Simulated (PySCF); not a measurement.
Al(H)3(HNMe2) (C2H10AlN), SMILES CNC.[AlH3] (of its parts, which are bonded in the computed structure), neutral, multiplicity 1. Atoms are numbered in the order given.

```xyz
14

Al    -1.5339     0.0599     0.0000
H     -1.9622    -0.6607     1.3734
H     -1.9622    -0.6607    -1.3734
H     -1.4544     1.6672     0.0000
C      1.1366     0.1148    -1.2201
N      0.4870    -0.3728     0.0000
C      1.1366     0.1148     1.2201
H      2.2080    -0.1449    -1.2437
H      1.0328     1.2084    -1.2645
H      0.6336    -0.3127    -2.0976
H      0.5230    -1.3943     0.0000
H      2.2080    -0.1449     1.2437
H      1.0328     1.2084     1.2645
H      0.6336    -0.3127     2.0976
```
Charge 0, spin multiplicity 1.

The structure is a stationary point at PBE0-D3(BJ)/def2-SVP. The structure was generated by enumeration; whether it is a known compound was not checked.

Level of theory: PySCF with r2SCAN/def2-TZVP.

ESP charges are fitted to the potential on shells at 1.4 to 2.0 van der Waals radii. Atomic charges (e):

| atom | ESP fit | IAO | Löwdin | meta-Löwdin | Mulliken |
|---|---|---|---|---|---|
| Al1 | 0.60 | 0.44 | -0.04 | 0.24 | 0.18 |
| H2 | -0.30 | -0.24 | -0.13 | -0.18 | -0.18 |
| H3 | -0.30 | -0.24 | -0.13 | -0.18 | -0.18 |
| H4 | -0.28 | -0.24 | -0.13 | -0.18 | -0.18 |
| C5 | -0.50 | -0.32 | -0.30 | -0.25 | -0.28 |
| N6 | -0.14 | -0.32 | 0.07 | -0.22 | -0.16 |
| C7 | -0.50 | -0.32 | -0.30 | -0.25 | -0.28 |
| H8 | 0.18 | 0.14 | 0.11 | 0.11 | 0.12 |
| H9 | 0.20 | 0.17 | 0.13 | 0.14 | 0.15 |
| H10 | 0.18 | 0.17 | 0.13 | 0.14 | 0.16 |
| H11 | 0.31 | 0.28 | 0.21 | 0.25 | 0.23 |
| H12 | 0.18 | 0.14 | 0.11 | 0.11 | 0.12 |
| H13 | 0.20 | 0.17 | 0.13 | 0.14 | 0.15 |
| H14 | 0.18 | 0.17 | 0.13 | 0.14 | 0.16 |
